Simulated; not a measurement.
Reactions of CH₄OZn, SMILES `C[O][ZnH]`.

Computed with an electronic-structure code on PBE0-D4/def2-TZVP structures; ΔE is electronic, products minus reactants. CCSD(T)/CBS is the MP2 limit (def2-TZVPP, def2-QZVPP) plus CCSD(T) − MP2 in def2-TZVPP, frozen cores. This one scheme is used for every species. DFT in def2-TZVPP. Scalar relativity is left out up to krypton. One conformer a species, not always the lowest.

| reaction | CCSD(T)/CBS(def2) (kcal/mol) |
| --- | --- |
| `C[O][ZnH]` + `COB(Cl)OC` → `C[O][Zn][O]C` + `COBCl` | 25.3 |
| `C[O][ZnH]` + `NCF` → `FC[NH][ZnH]` + CH₃OH | 4.7 |
| `C[O][ZnH]` + `CCN` → `C[O][Zn][NH2]` + ethane | -20.2 |
| `C[O][ZnH]` + `BNC` → `B[N](C)[ZnH]` + CH₃OH | 5.0 |
| `C[O][ZnH]` + dimethylamine → `C[N](C)[ZnH]` + CH₃OH | ? |
| `C[O][ZnH]` + CH₃SH → `C[S][ZnH]` + CH₃OH | ? |

Fill in the missing values. (Best estimate.)

Computed: `C[O][ZnH]` + dimethylamine → `C[N](C)[ZnH]` + CH₃OH: +7.1 kcal/mol; `C[O][ZnH]` + CH₃SH → `C[S][ZnH]` + CH₃OH: -11.0 kcal/mol.

Largest T1 diagnostic: 0.017, for `C[O][ZnH]`.

Wall-clock times of runs on species here: CCSD(T)/def2-QZVPP single point (3 runs), 14 s to 4.8 min each. They ran on 2 to 4 threads of Intel Xeon 6975P-C (where recorded). Some shared hosts; development build.
